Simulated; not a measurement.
One geometry of trans-NiBr2(en)2 (C₄H₁₆Br₂N₄Ni), several levels of theory.

```yaml
crystal:
  periodic: [false, false, false]
  atoms:
    - {symbol: Br, position_ang: [0.004237, 0.006193, 2.564756]}
    - {symbol: Br, position_ang: [-0.004179, -0.006128, -2.564934]}
    - {symbol: C, position_ang: [2.457326, 1.493129, -0.357065]}
    - {symbol: C, position_ang: [1.504915, 2.452482, 0.341986]}
    - {symbol: C, position_ang: [-2.458427, -1.494583, -0.343277]}
    - {symbol: C, position_ang: [-1.504003, -2.450850, 0.357245]}
    - {symbol: N, position_ang: [2.103658, 0.117973, 0.014927]}
    - {symbol: N, position_ang: [0.126582, 2.102605, -0.021855]}
    - {symbol: N, position_ang: [-2.103199, -0.117742, 0.020820]}
    - {symbol: N, position_ang: [-0.126818, -2.103121, -0.013028]}
    - {symbol: Ni, position_ang: [0.000239, -0.000244, 0.000007]}
    - {symbol: H, position_ang: [2.384532, -0.091298, 0.977579]}
    - {symbol: H, position_ang: [2.547569, -0.549952, -0.616729]}
    - {symbol: H, position_ang: [3.503701, 1.753990, -0.111611]}
    - {symbol: H, position_ang: [2.328475, 1.573779, -1.449540]}
    - {symbol: H, position_ang: [1.590273, 2.328556, 1.434668]}
    - {symbol: H, position_ang: [1.768700, 3.496659, 0.090421]}
    - {symbol: H, position_ang: [-0.086829, 2.381680, -0.984074]}
    - {symbol: H, position_ang: [-0.536424, 2.550203, 0.612372]}
    - {symbol: H, position_ang: [-2.381578, 0.096652, 0.983047]}
    - {symbol: H, position_ang: [-2.548006, 0.547180, -0.613350]}
    - {symbol: H, position_ang: [-3.504050, -1.753956, -0.093102]}
    - {symbol: H, position_ang: [-2.333292, -1.580623, -1.435773]}
    - {symbol: H, position_ang: [-1.585554, -2.321446, 1.449587]}
    - {symbol: H, position_ang: [-1.768924, -3.496175, 0.111713]}
    - {symbol: H, position_ang: [0.082769, -2.385964, -0.975016]}
    - {symbol: H, position_ang: [0.538296, -2.549007, 0.620213]}
basis:
  gaussian: {orbitals: def2-TZVP, fitting: {mean_field: def2-universal-jkfit}, initial_orbitals: start.molden}
magnetization: {spin_polarized: true, initial_magnetization: 2}
hamiltonian: {xc: pbe0, dispersion: d4}
scf: {omitted_lower_state_checks: [starts]}
output: {orbitals: {seedname: orbitals}}
```

The file start.molden holds the orbitals of an earlier run on this structure, at another level or in another basis.

```sh
$ dft run in.yaml --threads 2 --pin off --events-out ev --progress --plain --max-ram 22528MiB --backend cuda --devices 0, --max-vram 18GiB
```

Shortened log:

```
Functional definition: PBE0
1692 factors; integrals over basis functions are off by at most 4.0e-1 eV
mean field evaluation 1: about -191473.6950 eV, gradient 1.7e2 eV
mean field evaluation 2: about -191480.2086 eV, gradient 8.1e0 eV
mean field evaluation 4: about -191480.6146 eV, gradient 3.5e-1 eV
mean field evaluation 8: about -191480.6174 eV, gradient 1.3e-5 eV
mean field -191480.61740419 eV, -7036.7828993797 hartree, gradient 1.3e-5 eV, S^2 2.005421; 0 other end points of the search recorded, 0 dependent functions left out
reference -191480.61744486 eV, -7036.7829008745 hartree; 84, 82 occupied and 401, 403 virtual orbitals, 1692 factors
Total energy: -191481.48782444 eV, -7036.8148867340 hartree
Checks for a lower state left out: starts
```

It took 6 s on 2 threads of AMD EPYC 7R13 on a shared host and a share (18 GiB) of an NVIDIA H100 80GB HBM3, peak host memory 1.1 GiB.

As the first input, with `hamiltonian: {xc: {name: B3LYP}, dispersion: d4}` (abridged; 8.5 s):

```
Functional definition: B3LYP
mean field -191518.15586646 eV, -7038.1624124237 hartree, gradient 1.4e-5 eV, S^2 2.004859
Total energy: -191519.75100417 eV, -7038.2210326533 hartree
Checks for a lower state left out: starts
```

As the first input, with `gaussian: {orbitals: def2-SVP, initial_orbitals: start.molden}` (abridged; 3.9 s):

```
Functional definition: PBE0
mean field -191446.79757560 eV, -7035.5400436033 hartree, gradient 5.1e-5 eV, S^2 2.003604
Total energy: -191447.66799858 eV, -7035.5720310577 hartree
Checks for a lower state left out: starts
```

As the first input, with `gaussian: {orbitals: def2-SVP, initial_orbitals: start.molden}`, `hamiltonian: {xc: pbe, dispersion: d4}` (abridged; 3.4 s):

```
Functional definition: PBE
mean field -191440.00503877 eV, -7035.2904224787 hartree, gradient 1.7e-5 eV, S^2 2.002099
Total energy: -191441.00621850 eV, -7035.3272151553 hartree
Checks for a lower state left out: starts
```

As the first input, with `hamiltonian: {xc: r2scan, dispersion: d4}` (abridged; 7.5 s):

```
Functional definition: r2SCAN
mean field -191508.75158141 eV, -7037.8168113228 hartree, gradient 1.8e-5 eV, S^2 2.004214
Total energy: -191509.02931122 eV, -7037.8270177050 hartree
Checks for a lower state left out: starts
```

Geometry: r2SCAN-D4/def2-SVP.

B3LYP takes the VWN-RPA correlation. Single mean-field runs in def2-TZVP are fitted with def2-universal-jkfit.
